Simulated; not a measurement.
Mg(CN)2 (MgC2N2): single points at one geometry.

```yaml
crystal:
  periodic: [false, false, false]
  atoms:
    - {symbol: Mg, position_ang: [0.006641, 0.002830, -0.000029]}
    - {symbol: C, position_ang: [0.007151, 0.011368, 2.032577]}
    - {symbol: N, position_ang: [0.002449, 0.018171, 3.195657]}
    - {symbol: C, position_ang: [-0.003359, -0.009704, -2.032603]}
    - {symbol: N, position_ang: [-0.012882, -0.022666, -3.195603]}
basis:
  gaussian: {orbitals: def2-TZVP, initial_orbitals: start.molden}
hamiltonian: {xc: {name: CAM-B3LYP}, dispersion: d4}
scf: {omitted_lower_state_checks: [starts]}
output: {orbitals: {seedname: orbitals}}
```

The file start.molden holds the orbitals of an earlier run on this structure, at another level or in another basis.

```sh
$ dft run in.yaml --threads 4 --pin off --events-out ev --progress --plain --max-ram 3916MiB
```

Output, abridged:

```
Functional definition: CAM-B3LYP
958 factors; their error is unknown
249 factors; integrals over basis functions are off by at most 3.6e-5 eV
mean field evaluation 1: about -10497.4377 eV, gradient 6.3e0 eV
mean field evaluation 2: about -10497.4979 eV, gradient 5.4e-2 eV
mean field evaluation 4: about -10497.5275 eV, gradient 7.1e-5 eV
mean field -10497.52753082 eV, -385.7770212781 hartree, gradient 7.2e-5 eV, S^2 0.000000; 0 other end points of the search recorded, 0 dependent functions left out
reference -10497.52765369 eV, -385.7770257933 hartree; 19, 19 occupied and 137, 137 virtual orbitals, 958 factors
Total energy: -10497.59661366 eV, -385.7795600255 hartree
Checks for a lower state left out: starts
```

It took 1.3 s on 4 threads of AMD EPYC 7B13 on a shared host.

First input, but with `hamiltonian: {xc: r2scan, dispersion: d4}` (abridged; 1.3 s):

```
Functional definition: r2SCAN
mean field -10496.21617700 eV, -385.7288299138 hartree, gradient 1.0e-5 eV, S^2 0.000000
Total energy: -10496.23531856 eV, -385.7295333534 hartree
Checks for a lower state left out: starts
```

First input, but with `gaussian: {orbitals: def2-TZVPD, initial_orbitals: start.molden}`, `hamiltonian: {xc: pbe0, dispersion: d4}` (abridged; 1.4 s):

```
Functional definition: PBE0
mean field -10490.80538245 eV, -385.5299868816 hartree, gradient 1.2e-5 eV, S^2 0.000000
Total energy: -10490.87262048 eV, -385.5324578339 hartree
Checks for a lower state left out: starts
```

First input, but with `hamiltonian: {xc: pbe0, dispersion: d4}`, `output: {forces: true, orbitals: {seedname: orbitals}}` (abridged; 1.4 s):

```
Functional definition: PBE0
mean field -10490.78723341 eV, -385.5293199169 hartree, gradient 1.4e-5 eV, S^2 0.000000
Total energy: -10490.85445699 eV, -385.5317903379 hartree
Atom 0 force    -0.001960    -0.000776    -0.000152 eV/Å
Atom 1 force    -0.005284     0.007257     0.839275 eV/Å
Atom 2 force     0.005897    -0.006295    -0.921309 eV/Å
Atom 3 force    -0.007829    -0.013043    -0.839229 eV/Å
Atom 4 force     0.009176     0.012857     0.921415 eV/Å
Dipole moment:     0.009616     0.004094    -0.000038 e Å
Checks for a lower state left out: starts
```

As the first input, with `gaussian: {orbitals: def2-SVP, initial_orbitals: start.molden}`, `hamiltonian: {xc: pbe0, dispersion: d4}` (abridged; 0.6 s):

```
Functional definition: PBE0
mean field -10483.01405379 eV, -385.2436608348 hartree, gradient 4.6e-5 eV, S^2 0.000000
Total energy: -10483.08127752 eV, -385.2461312613 hartree
Checks for a lower state left out: starts
```

First input, but with `hamiltonian: {xc: {name: BLYP}, dispersion: d4}` (abridged; 0.8 s):

```
Functional definition: BLYP
mean field -10499.20656117 eV, -385.8387245051 hartree, gradient 1.4e-5 eV, S^2 0.000000
Total energy: -10499.38113593 eV, -385.8451400093 hartree
Checks for a lower state left out: starts
```

The first input with `hamiltonian: {xc: {name: LC-wPBE}}` (abridged; 0.95 s):

```
Functional definition: LC-wPBE
mean field -10493.72932549 eV, -385.6374398065 hartree, gradient 2.1e-5 eV, S^2 0.000000
Total energy: -10493.72932550 eV, -385.6374398068 hartree
Checks for a lower state left out: starts
```

Geometry: PBE0-D4/def2-SVP.

LC-ωPBE has ω = 0.4 bohr⁻¹.
